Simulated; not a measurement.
The numbers below are computed, except where a source is named.
All-electron atom: the cerium ion Ce2+ in [Xe] 4f2.

Level of theory: Dirac Kohn-Sham, exchange-only PBE, spin-unpolarised, spherical densities, finite nucleus; open shells are shared between the two j in proportion to 2j + 1; Fermi nuclear charge, rms radius 4.8771 fm (a radial shooting solver on a logarithmic mesh with Libxc functionals).

Energy parts (eV):
| part | energy |
|---|---|
| total | -241121.99 |
| kinetic | 258744.49 |
| electron-nucleus | -587079.67 |
| Hartree | 92844.11 |
| exchange | -5630.91 |

Orbitals (lengths in bohr, moments of r in powers of bohr; <r^-3> diverges for s and p1/2; r(max) is where P^2 peaks; r(90%) holds 90 % of the orbital's charge):
orbital      occ.  eigenvalue (eV)  <r^-3>  r(90%)   r(max)  small-component weight
1s1/2           2        -40238.21       -  0.0443  0.01574                4.61e-02
2s1/2           2        -6444.155       -   0.163  0.08922                1.00e-02
2p1/2           2        -6085.012       -   0.145  0.06798                1.00e-02
2p3/2           4        -5638.320    7088   0.153  0.07323                9.44e-03
3s1/2           2        -1390.203       -   0.409   0.2548                3.07e-03
3p1/2           2        -1238.051       -   0.403   0.2415                3.01e-03
3p3/2           4        -1150.258    1431   0.420   0.2529                2.84e-03
3d3/2           4        -884.1642   234.6   0.394   0.2033                2.72e-03
3d5/2           6        -865.3005   213.4   0.399   0.2065                2.67e-03
4s1/2           2        -284.7681       -   0.918   0.5938                9.41e-04
4p1/2           2        -228.3479       -   0.958   0.6033                8.74e-04
4p3/2           4        -209.6081   306.2   0.998   0.6278                8.19e-04
4d3/2           4        -117.1003   41.40    1.12   0.6495                6.72e-04
4d5/2           6        -113.8418   37.27    1.13   0.6576                6.58e-04
5s1/2           2         -48.8020       -    2.22    1.389                2.00e-04
5p1/2           2         -33.8668       -    2.55    1.526                1.57e-04
5p3/2           4         -31.2951   41.61    2.68    1.596                1.44e-04
5d3/2           0         -12.7847   2.654    4.22    2.210                6.23e-05
6s1/2           0         -12.7673       -    5.46    3.521                3.61e-05
5d5/2           0         -12.5802   2.365    4.29    2.247                6.04e-05
4f5/2    0.857143         -11.9585   3.752    2.22   0.7244                3.03e-04
4f7/2     1.14286         -11.6728   3.628    2.27   0.7299                2.97e-04
6p1/2           0          -9.6064       -    6.42    4.105                2.79e-05
6p3/2           0          -9.2266   6.315    6.63    4.256                2.67e-05

The highest occupied level is 4f7/2 at -11.673 eV. The configuration is held as typed, so some empty levels lie below it. For comparison, the ionisation energy in NIST's Atomic Spectra Database is 20.197 eV (semi-empirical). In exact Kohn-Sham theory the highest level is minus the ionisation energy, but local and semilocal functionals leave it too shallow, through self-interaction and a potential that decays too fast; potentials with the right tail come closer. Summed over all electrons, <r^2> = 43.89 bohr^2, which gives a Langevin (diamagnetic) susceptibility term of -34.8 x 10^-6 cm^3/mol. The density falls to 0.001 e/bohr^3 at r = 3.72 bohr. The electron density at the nucleus is 3.829e+05 e/bohr^3.

Beside tabulated values, note that spin-unpolarised runs miss the spin-polarisation part of the exchange energy of open shells.

Timing: the calculation behind this needed 0.22 s of wall time on one thread (processor not recorded).
